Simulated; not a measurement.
Reactions of `[AlH2][SiH]([SiH3])CCl`.

Gas-phase electronic energies from the program, PBE0-D4/def2-TZVP geometries. CCSD(T)/CBS is the MP2 limit (def2-TZVPP, def2-QZVPP) plus CCSD(T) − MP2 in def2-TZVPP, frozen cores. This one scheme is used for every species. Functionals use def2-TZVPP. B3LYP here is the variant with VWN-RPA as its local correlation; programs differ in this. def2 core potentials past Kr. For Sn outer-core shells are correlated without core-valence functions, which leaves a few kJ/mol of doubt a bond. Scalar relativity is left out up to krypton. One conformer a species, not always the lowest. Close contacts that the SMILES don't draw, and that count in the energies: Cl···Al 2.56 Å in `[AlH2][SiH]([SiH3])CCl`.

```csv
reaction,HF/CBS(def2) (kJ/mol),B3LYP-D4 (kJ/mol),CCSD(T)/CBS(def2) (kJ/mol)
`[AlH2][SiH]([SiH3])CCl` + `[SiH3][O][SnH3]` → `[AlH2][SiH]([SiH3])O[SiH3]` + `Cl[CH2][SnH3]`,-34,-20,-14
`[AlH2][SiH]([SiH3])CCl` + HCl → `ClCCl` + `[AlH2][SiH2][SiH3]`,56,74,81
`[AlH2][SiH]([SiH3])CCl` + `CC[SiH3]` → `CC[SiH2][AlH2]` + `[SiH3][SiH2]CCl`,16,30,33
`[AlH2][SiH]([SiH3])CCl` + `CC(O)CO` → `C[CH]([AlH2])CO` + `O[SiH]([SiH3])CCl`,-120,-103,-101
`[AlH2][SiH]([SiH3])CCl` + `[F][Zn][Cl]` → `[AlH2][SiH]([SiH3])Cl` + `[F][Zn][CH2]Cl`,67,51,64
`[AlH2][SiH]([SiH3])CCl` + `O[SiH2]S` → `[SiH3][SiH2]CCl` + `[AlH2][O][SiH2]S`,-175,-139,-133
`[AlH2][SiH]([SiH3])CCl` + `N[SiH](N)[SiH3]` → `N[SiH]([SiH3])CCl` + `N[SiH]([AlH2])[SiH3]`,33,43,48
```

Largest T1 diagnostic: 0.016, for `[F][Zn][Cl]`.

Wall-clock times of runs on species here (2 to 14 atoms): PBE0-D4/def2-TZVPP single point (21 runs), 0.2 to 6.5 s each; CCSD(T)/def2-QZVPP single point (2 runs), 0.95 to 24 s each; PBE0-D4/def2-TZVP relaxation (21 runs), 0.65 s to 3.1 min each; PBE0-D4/def2-TZVP vibrational analysis (15 runs), 1.5 s to 4.3 min each. They ran on 2 to 4 threads of various AMD EPYC, Arm Neoverse and Intel Xeon processors (where recorded). Some hosts were shared with other jobs. The program was a development build.
